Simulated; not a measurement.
Th LVIII, 33 electrons, occupied as [Ar] 3d10 4s2 4p3. All-electron calculation, non-relativistic Kohn-Sham, PBE, spin-polarised, spherical densities, point nucleus; open shells are filled with parallel spins first (spin-orbit coupling, left out, can overturn this in heavy ions); relativity is left out, which matters for an element this heavy. Program: a radial shooting solver on a logarithmic mesh with Libxc functionals.

Radial electron density D(r) = 4 pi r^2 rho(r):

```
   r/bohr * D(r) (the largest magnitude, 160, reaches the edge; | marks zero)
 0.001013 | *
 0.001277 |  *
 0.001624 |   *
 0.002064 |      *
 0.002624 |         *
 0.003336 |             *
  0.00424 |                  *
 0.005348 |                        *
 0.006798 |                              *
 0.008642 |                                   *
  0.01099 |                                       *
  0.01397 |                                       *
  0.01775 |                                     *
  0.02257 |                                    *
  0.02846 |                                       *
  0.03618 |                                               *
    0.046 |                                                      *
  0.05848 |                                                     *
  0.07434 |                                              *
   0.0945 |                                           *
   0.1192 |                                                *
   0.1515 |                                             *
   0.1926 |                            *
   0.2448 |             *
   0.3113 |         *
   0.3957 |     *
    0.499 | *
   0.6344 *
   0.8064 *
```

D(r) has 3 maxima, at r = 0.0125, 0.0506, 0.130 bohr, and minima at 0.0217, 0.0886 bohr, inside which lie 1.93, 11.36 electrons.

Time and hardware: the calculation behind this took 0.11 s of wall time on one thread (processor not recorded).
